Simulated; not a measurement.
Reactions of `CCSCN`.

Calculated with an electronic-structure code (gas phase, PBE0-D4/def2-TZVP geometries, no zero-point term in ΔE). CCSD(T)/CBS adds triple-zeta CCSD(T) − MP2 to the extrapolated MP2 energy (def2 sets, frozen cores). This one scheme is used for every species. Functionals use def2-TZVPP. For Se outer-core shells are correlated without core-valence functions, which leaves a few kJ/mol of doubt a bond. Scalar relativity is left out up to krypton. Each species was taken in one conformer, which may not be the lowest.

```json
{"reaction": "`CCSCN` + H₂O → `NCSCO` + CH₄", "HF/CBS(def2) (eV)": "0.23", "MP2/CBS(def2) (eV)": "0.45", "ωB97X-V (eV)": "0.27", "CCSD(T)/CBS(def2) (eV)": "0.38"}
{"reaction": "`CCSCN` + `C[SeH]` → dimethyl selenide + `CSCN`", "HF/CBS(def2) (eV)": "0.00", "MP2/CBS(def2) (eV)": "-0.04", "ωB97X-V (eV)": "-0.01", "CCSD(T)/CBS(def2) (eV)": "-0.01"}
{"reaction": "`CCSCN` + ethylene → `C=CCSCC` + NH₃", "HF/CBS(def2) (eV)": "-0.37", "MP2/CBS(def2) (eV)": "-0.58", "ωB97X-V (eV)": "-0.45", "CCSD(T)/CBS(def2) (eV)": "-0.51"}
{"reaction": "`CCSCN` + silanol → `NCO[SiH3]` + `CCS`", "HF/CBS(def2) (eV)": "0.02", "MP2/CBS(def2) (eV)": "0.33", "ωB97X-V (eV)": "0.16", "CCSD(T)/CBS(def2) (eV)": "0.24"}
```

Largest T1 diagnostic: 0.011, for `NCO[SiH3]`.

Wall-clock times of runs on species here: PBE0-D4/def2-TZVP vibrational analysis (11 runs), 0.8 s to 3.2 min each. They ran on 2 to 4 threads of various AMD EPYC, Arm Neoverse and Intel Xeon processors (where recorded), plus one NVIDIA H100 GPU for one of the runs. Some shared hosts and GPUs; development build.
